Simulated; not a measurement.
One composition, many first guesses: C2H6F2Si, drawn as C[SiH2]C(F)F. Multiplicity 1 throughout.

Start A:

```xyz
11

C     -0.9273    -0.0437     1.2605
Si     0.6107    -0.3781     0.2561
C      0.4412     0.3985    -1.4336
F      0.5280    -0.5818    -2.4032
F     -0.7817     1.0342    -1.5292
H     -0.8222    -0.5067     2.2631
H     -1.8073    -0.4776     0.7431
H     -1.0659     1.0513     1.3712
H      0.7930    -1.8298     0.1109
H      1.7769     0.1958     0.9432
H      1.2545     1.1380    -1.5822
```
Charge 0, spin multiplicity 1.

The numbers are results of PBE0/def2-TZVP, restricted, not measurements.

```json
[
 {"": "A", "start": "torsions set: C1-Si2-C3-F4 = -120 deg, H6-C1-Si2-C3 = 180 deg", "first stationary point": "minimum", "final structure": "same bonds", "point group; torsions C1-Si2-C3-F4, H6-C1-Si2-C3 (°)": "Cs; -59, 180", "ΔE (kcal/mol)": "0.0"},
 {"": "B", "start": "torsions set: C1-Si2-C3-F4 = 60 deg, H6-C1-Si2-C3 = -120 deg", "first stationary point": "minimum", "final structure": "same bonds", "point group; torsions C1-Si2-C3-F4, H6-C1-Si2-C3 (°)": "C1; 58, -179", "ΔE (kcal/mol)": "0.4"},
 {"": "C", "start": "force-field geometry of the drawing", "first stationary point": "minimum", "final structure": "same bonds", "point group; torsions C1-Si2-C3-F4, H6-C1-Si2-C3 (°)": "Cs; -59, -60", "ΔE (kcal/mol)": "0.0"},
 {"": "D", "start": "torsions set: C1-Si2-C3-F4 = 120 deg, H6-C1-Si2-C3 = 120 deg", "first stationary point": "saddle of order 2 (Cs; mode on H; against the end: another conformation, C–Si–C–F torsions 120/121° against 58/176°)", "final structure": "same bonds", "point group; torsions C1-Si2-C3-F4, H6-C1-Si2-C3 (°)": "C1; -176, 59", "ΔE (kcal/mol)": "0.4"},
 {"": "E", "start": "torsions set: C1-Si2-C3-F4 = -120 deg, H6-C1-Si2-C3 = 60 deg", "first stationary point": "minimum", "final structure": "same bonds", "point group; torsions C1-Si2-C3-F4, H6-C1-Si2-C3 (°)": "Cs; -59, 60", "ΔE (kcal/mol)": "0.0"},
 {"": "F", "start": "torsions set: C1-Si2-C3-F4 = -60 deg, H6-C1-Si2-C3 = -60 deg", "first stationary point": "minimum", "final structure": "same bonds", "point group; torsions C1-Si2-C3-F4, H6-C1-Si2-C3 (°)": "Cs; -59, -60", "ΔE (kcal/mol)": "0.0"}
]
```

A symmetric start tends to keep its symmetry and may stop on a saddle point; such points were followed down their imaginary modes. ΔE is the electronic energy of the final structure above the lowest one found. Bonds are judged by distance (1.2 times the sum of covalent radii, 1.32 for bridging hydrogen, 1.5 where pieces are held stiffly; atoms across a flat four-ring of two O, N, S or halogen bridges, and doubly bridged s-block atoms, are not joined). A few starts can't show that the lowest structure is among them.
